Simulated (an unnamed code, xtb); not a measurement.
One start relaxed at several levels (xtb for GFN2-xTB, else the unnamed code in def2-TZVP; correlated levels with the program's default frozen cores; the unnamed code runs unrestricted): GeH3 (intended: SMILES [GeH3]), all coordinates scaled by 1.25.

```xyz
4

Ge     0.2003     0.4149     0.4266
H      1.3276    -1.1243     0.1620
H     -1.5182    -0.3820     0.7759
H     -0.0095     1.0913    -1.3645
```
Charge 0, spin multiplicity 2.

Bonds are judged by distance (1.2 times the sum of covalent radii, 1.32 for bridging hydrogen, 1.5 where pieces are held stiffly; atoms across a flat four-ring of two O, N, S or halogen bridges, and doubly bridged s-block atoms, are not joined).

The multiplicity alone is fixed; the levels may sit in different spatial states.

```csv
level,first stationary point,lowering from it (kcal/mol),final structure,point group,Ge–H bonds (Å),lowest mode (cm⁻¹),"rough cost (core-s, shared machine)"
GFN2-xTB,minimum,0.0,same bonds,C3v,1.541,813,-
HF,minimum,0.0,same bonds,C3v,1.536,794,20
r2SCAN,minimum,0.0,same bonds,C3v,1.535,665,30
MP2,minimum,0.0,same bonds,C3v,1.526,714,30
CCSD(T),minimum,0.0,same bonds,C3v,1.536,698,300
```

GFN2-xTB: This xTB method has no spin polarisation; the multiplicity only sets the occupations.
HF, r2SCAN: At the end point <S²> = 0.75.
MP2, CCSD(T): At the end point <S²> of the reference = 0.75.
